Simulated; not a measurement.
Rf X, 95 electrons, occupied as [Rn] 5f9.

Calculated with a radial shooting solver on a logarithmic mesh with Libxc functionals: scalar-relativistic Kohn-Sham, r2SCAN, spin-polarised, spherical densities, finite nucleus; open shells are filled with parallel spins first (spin-orbit coupling, left out, can overturn this in heavy ions); meta-GGA in the generalised Kohn-Sham scheme; Fermi nuclear charge, rms radius 5.95 fm (estimated from 0.836 A^(1/3) + 0.57 fm).

Energy parts (hartree):
part                       energy
total                 -38443.3551
kinetic                48094.2325
electron-nucleus      -99427.2813
Hartree                13476.0280
exchange-correlation    -586.3344

Orbitals (lengths in bohr, moments of r in powers of bohr; r(max) is where P^2 peaks):
| orbital | occ. | eigenvalue (hartree) | r(max) |
|---|---|---|---|
| 1s up | 1 | -5805.094 | 0.006350 |
| 1s down | 1 | -5805.094 | 0.006350 |
| 2s up | 1 | -1146.951 | 0.03946 |
| 2s down | 1 | -1146.951 | 0.03946 |
| 2p up | 3 | -904.8469 | 0.03520 |
| 2p down | 3 | -904.8459 | 0.03520 |
| 3s up | 1 | -305.5955 | 0.1129 |
| 3s down | 1 | -305.5380 | 0.1129 |
| 3p up | 3 | -240.0076 | 0.1190 |
| 3p down | 3 | -239.9448 | 0.1190 |
| 3d up | 5 | -193.5733 | 0.09810 |
| 3d down | 5 | -193.5246 | 0.09809 |
| 4s up | 1 | -87.85832 | 0.2502 |
| 4s down | 1 | -87.83308 | 0.2502 |
| 4p up | 3 | -66.49075 | 0.2736 |
| 4p down | 3 | -66.47702 | 0.2736 |
| 4d up | 5 | -48.70734 | 0.2761 |
| 4d down | 5 | -48.68791 | 0.2761 |
| 4f up | 7 | -31.24742 | 0.2351 |
| 4f down | 7 | -31.20094 | 0.2353 |
| 5s up | 1 | -25.25600 | 0.5061 |
| 5s down | 1 | -25.10891 | 0.5050 |
| 5p up | 3 | -18.32927 | 0.5689 |
| 5p down | 3 | -18.13378 | 0.5674 |
| 5d up | 5 | -12.02114 | 0.6278 |
| 5d down | 5 | -11.80458 | 0.6263 |
| 5f up | 7 | -6.07303 | 0.7144 |
| 5f down | 2 | -5.86897 | 0.7148 |
| 6s up | 1 | -7.96265 | 1.012 |
| 6s down | 1 | -7.83015 | 1.017 |
| 6p up | 3 | -5.95349 | 1.185 |
| 6p down | 3 | -5.87123 | 1.193 |

The highest occupied level is 5f down at -159.70 eV. For comparison, the ionisation energy in NIST's Atomic Spectra Database is 169 eV (theoretical). In exact Kohn-Sham theory the highest level is minus the ionisation energy, but local and semilocal functionals leave it too shallow, through self-interaction and a potential that decays too fast; potentials with the right tail come closer. The spin density at the nucleus is -25.1 e/bohr^3 (1s 0.2, 2s -5.2, 3s -85.2, 4s 107.5, 5s -254.5, 6s 212.2). The density falls to 0.001 e/bohr^3 at r = 2.60 bohr.

The run behind this took 0.39 s (wall time) on one thread (processor not recorded).
